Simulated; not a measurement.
One start relaxed at several levels (unnamed code in def2-TZVP with def2 ECPs; the program runs unrestricted): OsO, multiplicity 5.

```xyz
2

Os    -0.0074     0.0199    -0.9449
O      0.0074    -0.0199     0.9449
```
Charge 0, spin multiplicity 5.

Bonds are judged by distance (1.2 times the sum of covalent radii, 1.32 for bridging hydrogen, 1.5 where pieces are held stiffly; atoms across a flat four-ring of two O, N, S or halogen bridges, and doubly bridged s-block atoms, are not joined).

The multiplicity alone is fixed; the levels may sit in different spatial states.

```json
[
 {"level": "PBE", "first stationary point": "minimum", "lowering from it (kcal/mol)": "0.0", "final structure": "same bonds", "point group": "C∞v", "O–Os bonds (Å)": "1.728", "lowest mode (cm⁻¹)": "925", "rough cost (core-s, shared machine)": "60"},
 {"level": "r2SCAN", "first stationary point": "minimum", "lowering from it (kcal/mol)": "0.0", "final structure": "same bonds", "point group": "C∞v", "O–Os bonds (Å)": "1.719", "lowest mode (cm⁻¹)": "956", "rough cost (core-s, shared machine)": "60"},
 {"level": "B3LYP (VWN5)", "first stationary point": "minimum", "lowering from it (kcal/mol)": "0.0", "final structure": "same bonds", "point group": "C∞v", "O–Os bonds (Å)": "1.735", "lowest mode (cm⁻¹)": "942", "rough cost (core-s, shared machine)": "50"},
 {"level": "PBE0", "first stationary point": "minimum", "lowering from it (kcal/mol)": "0.0", "final structure": "same bonds", "point group": "C∞v", "O–Os bonds (Å)": "1.709", "lowest mode (cm⁻¹)": "976", "rough cost (core-s, shared machine)": "40"}
]
```

No other multiplicity that converged ends lower. Spin–orbit coupling is left out, which matters for heavy atoms.
PBE, PBE0: At the end point <S²> = 6.01.
r2SCAN, B3LYP (VWN5): At the end point <S²> = 6.02.
